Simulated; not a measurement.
Reactions of CH$_{2}$AlNO, SMILES `O=C=[N][AlH2]`.

Program: an electronic-structure code. Geometries: PBE0-D4/def2-TZVP. ΔE: electronic, gas phase. CBS: MP2 limit from def2 TZ/QZ plus the TZ coupled-cluster correction, frozen cores. This one scheme is used for every species, atoms too. Open shells (•) are unrestricted, without spin–orbit coupling. Spin–orbit coupling would lower the free atoms: a little for Al, C, O. One conformer a species, not always the lowest.

(1) Order these by ΔE at CCSD(T)/CBS, lowest first. (An estimate is asked.)
A. `O=C=[N][AlH2]` + dimethylamine → `C[N](C)[AlH2]` + `N=C=O`
B. `O=C=[N][AlH2]` + `OC[SiH](F)F` → `F[SiH](F)C[O][AlH2]` + `N=C=O`
C. `O=C=[N][AlH2]` → Al• + C• + 2 H• + N• + O•
D. `O=C=[N][AlH2]` + `O[SiH2][AlH2]` → `[AlH2][O][SiH2][AlH2]` + `N=C=O`
E. `O=C=[N][AlH2]` + `N[SiH2][SiH3]` → `[AlH2][NH][SiH2][SiH3]` + `N=C=O`

Largest T1 diagnostic: 0.018, for Al•.

Results:

(1) D (-12.0 kJ/mol), B (+7.7 kJ/mol), E (+39.2 kJ/mol), A (+51.7 kJ/mol), C (+2382.0 kJ/mol).

Wall times of runs on species here: PBE0-D4/def2-TZVP vibrational analysis (6 runs), 16 s to 5.2 min each. They ran on 2 threads of various AMD EPYC and Arm Neoverse processors (where recorded). Some shared hosts; development build.
